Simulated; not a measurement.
# What each rung costs, and what it gives

The pair of K⁺ (SMILES [K+], atom 1) and C3H6 (SMILES C1CC1, atoms 2–10), both closed shells, in one local arrangement (a lower one may exist), relaxed at PBE0-D4/def2-TZVP:

K1  (0.846, -0.972, -2.732)
C2  (0.659, 0.389, -0.054)
C3  (-0.328, 0.376, 1.065)
C4  (-0.601, -0.456, -0.143)
H5  (0.722, 1.301, -0.639)
H6  (1.610, -0.103, 0.128)
H7  (-0.931, 1.261, 1.212)
H8  (-0.048, -0.138, 1.975)
H9  (-0.522, -1.532, -0.023)
H10  (-1.408, -0.126, -0.790)
(Å)

Interaction energies are counterpoise-corrected; the time is that of the whole pair.

Computed with an electronic-structure code (basis: as named in each row); correlated methods freeze the cores. The outer core shell of Li, Na, Mg and K is correlated. The def2 sets are not built for correlating such inner shells, so the correlated values are less sure here. B3LYP uses VWN-RPA correlation. Extrapolation: Hartree–Fock as exp(−7.88 √X), correlation as X^−2.97.

Times are rough, for one single point on 4 threads of a shared host (Intel Xeon Platinum 8488C).

The estimate by CCSD(T) at an estimated basis limit (MP2 extrapolated from triple and quadruple zeta, plus CCSD(T) − MP2 in triple zeta) is -10.89 kcal/mol.

```json
{"method": "HF", "basis": "STO-3G", "time (s)": "under 1", "interaction energy (kcal/mol)": "-5.31", "method less estimate": "5.58"}
{"method": "PBE-D4", "basis": "STO-3G", "time (s)": "under 1", "interaction energy (kcal/mol)": "-10.11", "method less estimate": "0.78"}
{"method": "SPW92", "basis": "def2-SVP", "time (s)": "under 1", "interaction energy (kcal/mol)": "-12.44", "method less estimate": "-1.56"}
{"method": "PBE-D4", "basis": "def2-SVP", "time (s)": "under 1", "interaction energy (kcal/mol)": "-10.42", "method less estimate": "0.47"}
{"method": "PBE0-D4", "basis": "def2-SVP", "time (s)": "under 1", "interaction energy (kcal/mol)": "-10.17", "method less estimate": "0.72"}
{"method": "B3LYP-D4", "basis": "6-31G", "time (s)": "under 1", "interaction energy (kcal/mol)": "-11.08", "method less estimate": "-0.19"}
{"method": "PBE-D4", "basis": "def2-TZVPPD", "time (s)": "2", "interaction energy (kcal/mol)": "-10.96", "method less estimate": "-0.07"}
{"method": "revPBE-D4", "basis": "def2-TZVPPD", "time (s)": "2", "interaction energy (kcal/mol)": "-10.00", "method less estimate": "0.89"}
{"method": "CCSD(T)", "basis": "def2-SVP", "time (s)": "2", "interaction energy (kcal/mol)": "-7.93", "method less estimate": "2.96"}
{"method": "BLYP-D4", "basis": "def2-TZVPPD", "time (s)": "3", "interaction energy (kcal/mol)": "-10.28", "method less estimate": "0.61"}
{"method": "PBE0-D4", "basis": "def2-TZVPPD", "time (s)": "3", "interaction energy (kcal/mol)": "-10.85", "method less estimate": "0.04"}
{"method": "HSE06-D4", "basis": "def2-TZVPPD", "time (s)": "3", "interaction energy (kcal/mol)": "-10.85", "method less estimate": "0.04"}
{"method": "wB97M-V", "basis": "def2-SVP", "time (s)": "3", "interaction energy (kcal/mol)": "-10.07", "method less estimate": "0.82"}
{"method": "B3LYP-D4", "basis": "def2-TZVPPD", "time (s)": "3", "interaction energy (kcal/mol)": "-10.54", "method less estimate": "0.34"}
{"method": "r2SCAN-D4", "basis": "def2-TZVPPD", "time (s)": "4", "interaction energy (kcal/mol)": "-10.81", "method less estimate": "0.08"}
{"method": "B2PLYP", "basis": "def2-TZVPPD", "time (s)": "7", "interaction energy (kcal/mol)": "-9.73", "method less estimate": "1.16"}
{"method": "B97M-V", "basis": "def2-TZVPPD", "time (s)": "8", "interaction energy (kcal/mol)": "-10.39", "method less estimate": "0.50"}
{"method": "wB97X-V", "basis": "def2-TZVPPD", "time (s)": "8", "interaction energy (kcal/mol)": "-10.64", "method less estimate": "0.25"}
{"method": "wB97M-V", "basis": "def2-TZVPPD", "time (s)": "8", "interaction energy (kcal/mol)": "-10.73", "method less estimate": "0.16"}
{"method": "MP2", "basis": "def2-QZVPPD", "time (s)": "22", "interaction energy (kcal/mol)": "-10.85", "method less estimate": "0.04"}
{"method": "CCSD(T)", "basis": "def2-TZVPPD", "time (s)": "77", "interaction energy (kcal/mol)": "-9.81", "method less estimate": "1.08"}
```

The T1 diagnostic stays at or below 0.008.
